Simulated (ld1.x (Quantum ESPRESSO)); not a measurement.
Scattering properties, ultrasoft potential for palladium (Pd)

ld1.x (Quantum ESPRESSO) 7.5 input, shortened:

```
&input
   title='Pd', zed=46., rel=1, dft='PBE', iswitch=3,
   config='[Kr] 4d10 4f-2 5s0 5p0'
 /
 &inputp
   pseudotype=3, tm=.true., lloc=-2, rcloc=1.50,
   nlcc=.false.
 /
7
5S  1  0   0.00   0.00  2.30  2.95  0.0
5S  1  0   0.00   0.35  2.30  2.95  0.0
5P  2  1   0.00   0.00  2.55  2.95  0.0
5P  2  1   0.00   1.40  2.55  2.95  0.0
4D  3  2  10.00   0.00  1.05  1.45  0.0
4D  3  2   0.00   0.05  1.05  1.45  0.0
4F  4  3  -2.00   0.05  2.50  3.00  0.0
 &test
   configts(1)='4d10 5s0 5p0'
 /
```

The phase is arctan(r·u′/u) with u = r·R(r), unwrapped; energies in Ry, scanned from -2 to 5 Ry. A pole is an energy at which the radial function vanishes at the test radius. The pseudo phase is shifted by a multiple of π to meet the all-electron one at the reference energy, and phase errors are pseudo minus all-electron; the curves can meet again beyond the range given. Levels narrower than the energy grid can be missing from the lists of poles. Where the grid stepped over a known ghost or core level, its pole and its step of π were put in at the level’s energy.

**Question.** For each channel, where are the poles, and over which energies does the pseudopotential scatter like the atom?

**Answer.**

```json
{"channel": "s", "radius (bohr)": "3.25", "reference energy (Ry)": "-0.24", "poles, all-electron": "0.74", "poles, pseudo": "-0.53, 0.74", "unbroken range about the reference energy with phases within 0.05 rad": "-0.5 to 2.7", "phase error 1 Ry above the reference energy (rad)": "+0.000"}
{"channel": "p", "radius (bohr)": "3.25", "reference energy (Ry)": "-0.02", "poles, all-electron": "1.60", "poles, pseudo": "1.60", "unbroken range about the reference energy with phases within 0.05 rad": "below 3.3", "phase error 1 Ry above the reference energy (rad)": "-0.001"}
{"channel": "d", "radius (bohr)": "3.25", "reference energy (Ry)": "-0.30", "poles, all-electron": "-0.19, 3.27", "poles, pseudo": "-0.19, 3.27", "unbroken range about the reference energy with phases within 0.05 rad": "the whole range", "phase error 1 Ry above the reference energy (rad)": "-0.000"}
{"channel": "f", "radius (bohr)": "3.25", "reference energy (Ry)": "0.05", "poles, all-electron": "2.77", "poles, pseudo": "3.02", "unbroken range about the reference energy with phases within 0.05 rad": "below 1.5", "phase error 1 Ry above the reference energy (rad)": "+0.004"}
```

Note: ghost state, extra bound levels that the all-electron valence spectrum of the same l lacks: s at -7.2 eV. A true bound ghost makes a file unfit for plane-wave use.

Phases in the d channel:

| E (Ry) | all-electron | pseudo |
| --- | --- | --- |
| -2.00 | 1.362 | 1.362 |
| -1.52 | 1.333 | 1.333 |
| -1.04 | 1.281 | 1.281 |
| -0.56 | 1.092 | 1.092 |
| -0.08 | -1.708 | -1.708 |
| 0.40 | -1.924 | -1.924 |
| 0.88 | -2.223 | -2.223 |
| 1.36 | -3.305 | -3.307 |
| 1.84 | -4.283 | -4.284 |
| 2.32 | -4.538 | -4.538 |
| 2.80 | -4.646 | -4.646 |
| 3.28 | -4.713 | -4.713 |
| 3.76 | -4.767 | -4.767 |
| 4.24 | -4.823 | -4.824 |
| 4.72 | -4.901 | -4.901 |

Time and hardware: the run behind this took 1.7 s on one thread (processor not recorded).
